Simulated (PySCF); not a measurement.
Al2Cl4F2, neutral, multiplicity 1.

```xyz
8

Al     0.0000     0.0000     1.4050
Al     0.0000     0.0000    -1.4050
F      1.1723     0.0000     0.0000
Cl     0.0000     1.8446     2.3669
Cl     0.0000    -1.8446     2.3669
F     -1.1723     0.0000     0.0000
Cl     0.0000     1.8446    -2.3669
Cl     0.0000    -1.8446    -2.3669
```
Charge 0, spin multiplicity 1.

Coordinates come from a B3LYP-D3(BJ)/def2-SVP optimisation. The isomer is the one that the SMILES or the coordinates give; other isomers of the formula were not compared.

Computed with PBE/pcSseg-1 in PySCF. Non-relativistic, no solvent.

Computed absolute GIAO shielding of each atom: isotropic value and principal components (ppm):
```json
[
 {"atom": "Al1", "σ(iso)": "458.8", "σ11": "386.6", "σ22": "416.9", "σ33": "572.8", "span": "186.3"},
 {"atom": "Al2", "σ(iso)": "458.8", "σ11": "386.6", "σ22": "416.9", "σ33": "572.8", "span": "186.3"},
 {"atom": "F3", "σ(iso)": "308.0", "σ11": "276.3", "σ22": "322.9", "σ33": "324.9", "span": "48.5"},
 {"atom": "Cl4", "σ(iso)": "954.6", "σ11": "881.5", "σ22": "891.6", "σ33": "1090.7", "span": "209.2"},
 {"atom": "Cl5", "σ(iso)": "954.6", "σ11": "881.5", "σ22": "891.6", "σ33": "1090.7", "span": "209.2"},
 {"atom": "F6", "σ(iso)": "308.0", "σ11": "276.3", "σ22": "322.9", "σ33": "324.9", "span": "48.5"},
 {"atom": "Cl7", "σ(iso)": "954.6", "σ11": "881.5", "σ22": "891.6", "σ33": "1090.7", "span": "209.2"},
 {"atom": "Cl8", "σ(iso)": "954.6", "σ11": "881.5", "σ22": "891.6", "σ33": "1090.7", "span": "209.2"}
]
```
